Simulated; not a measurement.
Process, species as SMILES: C[Si](Cl)(Cl)N[SiH3] + 5 [H][H] (H2) → C (CH4) + 2 Cl (HCl) + N (NH3) + 2 [SiH4] (SiH4)
Structures are relaxed separately at B3LYP-D3(BJ)/def2-TZVP, one conformer each, not searched for the lowest.

Quantity: energy of full hydrogenation (electronic energy difference), in kcal/mol. Cores are frozen in the correlated levels unless marked. No spin-orbit coupling. Non-relativistic. Basis-set limits of correlation are two-point, X^-3; Hartree-Fock from the larger set.

```json
[
 {"level": "BLYP/def2-TZVPD", "program": "unnamed code", "energy of full hydrogenation (kcal/mol)": "38.2"},
 {"level": "B97M-V/def2-TZVPD", "program": "unnamed code", "energy of full hydrogenation (kcal/mol)": "49.3"},
 {"level": "PBE0-D4/def2-TZVPD", "program": "unnamed code + dftd4", "energy of full hydrogenation (kcal/mol)": "50.0"},
 {"level": "SCS-MP2/cc-pV(D+d)Z", "program": "unnamed code", "energy of full hydrogenation (kcal/mol)": "36.3"},
 {"level": "CCSD(T)/CBS(cc-pV(T+d)Z,cc-pV(Q+d)Z)", "program": "unnamed code", "energy of full hydrogenation (kcal/mol)": "…"}
]
```

Q: Some entries are withheld; supply them.

A: 
- CCSD(T)/CBS(cc-pV(T+d)Z,cc-pV(Q+d)Z), energy of full hydrogenation (kcal/mol): 54.7
